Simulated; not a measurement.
[nido-7,8-C2B9H12]- (C₂H₁₂B₉⁻). Total charge -1; singlet. Geometry r2SCAN-D4/def2-SVP, basis def2-TZVPD.

Cartesian coordinates in Å:
```
C -0.641 0.749 -1.228
B 1.681 0.361 -0.064
B -0.798 -0.168 1.346
B 0.535 0.970 1.192
B -0.984 1.305 0.366
B -0.520 -1.513 0.192
C 0.508 1.433 -0.442
B -1.645 -0.227 -0.224
B 1.052 -1.300 -0.619
B -0.506 -0.848 -1.441
B 0.886 -0.768 1.079
H -1.126 1.374 -1.984
H 2.843 0.684 0.046
H -1.376 -0.312 2.397
H 0.945 1.733 2.032
H -1.649 2.289 0.567
H -0.858 -2.650 0.435
H 0.736 2.470 -0.702
H -2.842 -0.288 -0.371
H 1.763 -2.254 -0.842
H -0.976 -1.394 -2.416
H 1.473 -1.340 1.968
H 1.499 -0.304 -1.286
```

| run | HOMO (eV) | LUMO (eV) |
| --- | --- | --- |
| A | -1.51 | 2.40 |
| B | -2.43 | 2.85 |
| C | -1.99 | 3.12 |
| D | -1.76 | 2.41 |
| E | -1.63 | 3.02 |

The runs used B97M-V, PBE, PBE0, r2SCAN, r2SCANh. Estimate which is which.

A PBE (0 % exact exchange); B PBE0 (25 % exact exchange); C r2SCANh (10 % exact exchange); D B97M-V (0 % exact exchange); E r2SCAN (0 % exact exchange). Exact exchange lowers occupied and raises empty levels; among semilocal functionals meta-GGAs tend to open the gap a little, and such runs are hard to tell apart. The gap grows from 3.91 eV (PBE) to 5.28 eV (PBE0).

Timing: 5 timed runs behind this (inputs of 23 atoms) took 26 to 90 s of wall time each (median 64 s), on 4 threads of Arm Neoverse N1. Of these: r2SCAN-D4/def2-TZVPD single point, 43 s; B97M-V/def2-TZVPD single point, 90 s. The times give a sense of scale, and aren't a controlled comparison. The hosts were shared with other jobs. The program was a development build.
